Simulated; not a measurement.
Fl I, configuration [Rn] 5f14 6d10 7s2 7d2 (a chosen configuration; the ground configuration is not known).

Method: scalar-relativistic Kohn-Sham, PBEsol, spin-unpolarised, spherical densities, point nucleus; computed with a radial shooting solver on a logarithmic mesh with Libxc functionals.

Energy parts (hartree):
total: -49424.3106
kinetic: 68197.9134
electron-nucleus: -134311.0915
Hartree: 17387.1958
exchange-correlation: -698.3282

Orbitals (lengths in bohr, moments of r in powers of bohr; <r^-3> diverges for s and p1/2; r(max) is where P^2 peaks):
orbital,occ.,eigenvalue (hartree),r(max),<r^4>,<r^-3>,<r>
1s,2,-7491.624,0.004912,5.357e-08,-,0.009357
2s,2,-1540.532,0.03274,6.436e-06,-,0.03943
2p,6,-1129.104,0.03108,8.426e-06,127200,0.04060
3s,2,-414.5652,0.09547,0.0002320,-,0.1035
3p,6,-305.4147,0.1055,0.0003656,33750,0.1145
3d,10,-244.1583,0.08760,0.0002975,2865,0.1060
4s,2,-119.7159,0.2121,0.004332,-,0.2209
4p,6,-84.56098,0.2407,0.007403,9878,0.2512
4d,10,-61.28259,0.2437,0.009026,792.4,0.2596
4f,14,-39.99405,0.2049,0.008104,186.0,0.2459
5s,2,-31.88951,0.4219,0.06172,-,0.4346
5p,6,-20.16338,0.4889,0.1179,2866,0.5084
5d,10,-11.62588,0.5372,0.1998,204.3,0.5721
5f,14,-3.85835,0.5885,0.4510,35.82,0.6729
6s,2,-6.31400,0.8295,1.022,-,0.8771
6p,6,-3.09641,1.016,2.687,600.1,1.106
6d,10,-0.87502,1.294,11.54,26.57,1.528
7s,2,-0.81061,1.852,34.71,-,2.082
7d,2,-0.04362,5.907,4996,0.6146,6.959

The highest occupied level is 7d at -1.187 eV. The density falls to 0.001 e/bohr^3 at r = 5.01 bohr.

The run behind this needed 0.31 s on one thread (processor not recorded).
